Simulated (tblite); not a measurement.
Compound: C5H10FO (doublet state).
Atom-mapped SMILES: `[CH3:1][CH2:2][CH2:3][C:4]([OH:5])[CH2:6][F:7]` (hydrogens: H8, H9, H10 on C1; H11, H12 on C2; H13, H14 on C3; H15 on O5; H16, H17 on C6)

Computed geometry: GFN2-xTB, gas phase. This method treats the open shell by occupation alone, without spin polarisation.

Q: List the bond lengths, angles and torsions at this level.

A: 
```tsv
bond	length (Å)	order
C1–C2	1.522	single
C2–C3	1.546	single
C3–C4	1.484	single
C4–O5	1.374	single
C4–C6	1.473	single
C6–F7	1.411	single
C1–H8, C1–H9, C1–H10	1.088	single
C2–H11, C2–H12	1.091	single
C3–H13, C3–H14	1.094	single
O5–H15	0.964	single
C6–H16, C6–H17	1.094	single
```

Bonds in one row agree within 0.01 Å and their mean is given. Orders are formal, as drawn. A selection of angles:
```tsv
angle	degrees
C2–C1–H8	110.6
C2–C1–H9	110.3
H8–C1–H9	108.4
C1–C2–C3	111.3
C1–C2–H11	109.7
C3–C2–H11	109.3
H11–C2–H12	107.8
C2–C3–C4	112.6
C2–C3–H13	108.5
C4–C3–H13	110.0
H13–C3–H14	108.1
C3–C4–O5	120.2
C3–C4–C6	122.7
O5–C4–C6	115.0
C4–O5–H15	109.5
C4–C6–F7	112.5
C4–C6–H16	110.7
F7–C6–H16	105.6
F7–C6–H17	104.2
H16–C6–H17	111.3
```

Dihedral angles: C1–C2–C3–C4 180° (antiperiplanar); C2–C3–C4–O5 78° (synclinal); C3–C4–C6–F7 65° (synclinal); H15–O5–C4–C3 8° (synperiplanar). The mirror-image conformer, all signs reversed, is as good.

C4 (carbon bonded to 2 C and O) is almost planar (angles 122.7°, 120.2° and 115.0°, sum 357.9°, 0.12 Å off the plane of its three neighbours). The C–C distances run from 1.473 Å (C4–C6, drawn single) to 1.546 Å (C2–C3, drawn single), a spread of 0.073 Å. O5 (oxygen bonded to C and H) is bent (angle 109.5°). Of the pairs four or more bonds apart, H13···H15 is among the closest relative to their van der Waals radii: 2.34 Å, 97 % of the sum of Bondi's values.

Point group: C1 (no symmetry element, even within 0.4 Å). Its GFN2-xTB frequencies are all real (lowest 55 cm⁻¹). Torsions: C1–C2–C3–C4 180°, C2–C3–C4–O5 78°, C3–C4–O5–H 8°, C3–C4–C6–F7 65°. 3 starts were optimised and ended at 0.00, 0.51 and 0.59 kcal/mol (GFN2-xTB); the lowest of these is shown.

Wall times with 17 atoms in the input: GFN2-xTB harmonic vibrations run, 0.43 s; GFN2-xTB geometry optimisation, 1 s. They ran on one thread of Arm Neoverse V1. Each time covers all that its run computed. The hosts were shared with other jobs, which can slow a run.
